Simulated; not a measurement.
One change: `[CH3][AlH][BH]S` becomes `CC[BH][AlH][CH3]`.

PBE0-D4/def2-TZVP geometries, multiplicity 1. Each molecule was computed in one conformer, which needn't be the lowest.

```
                                          property  `[CH3][AlH][BH]S`
             HOMO energy (ωB97M-V/def2-TZVPP) / eV              -9.24
               HOMO–LUMO gap (PBE/def2-TZVPP) / eV               3.50
               HOMO energy (B3LYP/def2-TZVPP) / eV              -6.95
             HOMO–LUMO gap (B3LYP/def2-TZVPP) / eV               5.22
size of the dipole moment (ωB97M-V/def2-TZVPP) / D               0.93
                HOMO energy (PBE0/def2-TZVPP) / eV              -7.14
```

Problem. Give the same properties after the change, and the shifts. (Best estimate.)

Solution. The program gave:
| property | `CC[BH][AlH][CH3]` | shift |
| --- | --- | --- |
| HOMO energy (ωB97M-V/def2-TZVPP) / eV | -8.86 | 0.38 |
| HOMO–LUMO gap (PBE/def2-TZVPP) / eV | 3.00 | -0.50 |
| HOMO energy (B3LYP/def2-TZVPP) / eV | -6.56 | 0.39 |
| HOMO–LUMO gap (B3LYP/def2-TZVPP) / eV | 4.76 | -0.46 |
| size of the dipole moment (ωB97M-V/def2-TZVPP) / D | 1.14 | 0.21 |
| HOMO energy (PBE0/def2-TZVPP) / eV | -6.73 | 0.41 |

Dipoles are sizes alone; their direction can turn.

B3LYP here is the variant with VWN-RPA as its local correlation; programs differ in this.

Positive LUMOs are unbound, so they and the gaps depend on the basis.

Wall-clock times of runs on species here (10 to 15 atoms): PBE0-D4/def2-TZVPP single point (2 runs), 2.7 to 4.1 s each on 2 to 4 threads; B97M-V/def2-TZVPP single point, 7.5 s on 2 threads; PBE0-D4/def2-TZVP relaxation (2 runs), 93 s to 1.8 min each on 2 to 4 threads; PBE0-D4/def2-TZVP vibrational analysis, 1.9 min on 2 threads. They ran on AMD EPYC 9R14 or Arm Neoverse V1. The hosts were shared, so the times are rough. The program was a development build.
